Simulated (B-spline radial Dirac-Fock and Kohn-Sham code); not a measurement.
Diagram lines of Fm¹⁸⁺

System: fermium as Fm¹⁸⁺, [Xe] 4f14 5d10 5f2 6s2.

Input file task.json (cfg lists n, l and occupation; rrms is the nuclear radius in fm):

```json
{"items": [{
  "Z": 100,
  "q": 18,
  "cfg": [[1, 0, 2], [2, 0, 2], [2, 1, 6], [3, 0, 2], [3, 1, 6], [3, 2, 10], [4, 0, 2], [4, 1, 6], [4, 2, 10], [4, 3, 14], [5, 0, 2], [5, 1, 6], [5, 2, 10], [5, 3, 2], [6, 0, 2]],
  "A": 257,
  "rrms": 5.8852,
  "do": ["binding"]
}]}
```

Launch: `python xray_run.py task.json out`

Method: ΔSCF Dirac-Fock with Breit, self-energy and vacuum polarisation, finite nucleus, configuration average. Computed with a B-spline atomic structure program. A line energy is the difference of two single-hole energies; the list is a selection of electric-dipole transitions between resolved j subshells. No correlation.

```tsv
line	energy (eV)	wavelength (Å)
K-N3	140540.3	0.088220
K-N2	140163.7	0.088457
K-M3	136501.9	0.090830
K-M2	135131.6	0.091751
K-L3	121051.6	0.10242
K-L2	115277.6	0.10755
L1-O3	27336.3	0.45355
L2-O4	26524.2	0.46744
L1-N3	26206.9	0.47310
L1-N2	25830.3	0.48000
L2-N4	25575.2	0.48478
L2-N1	24686.4	0.50224
```
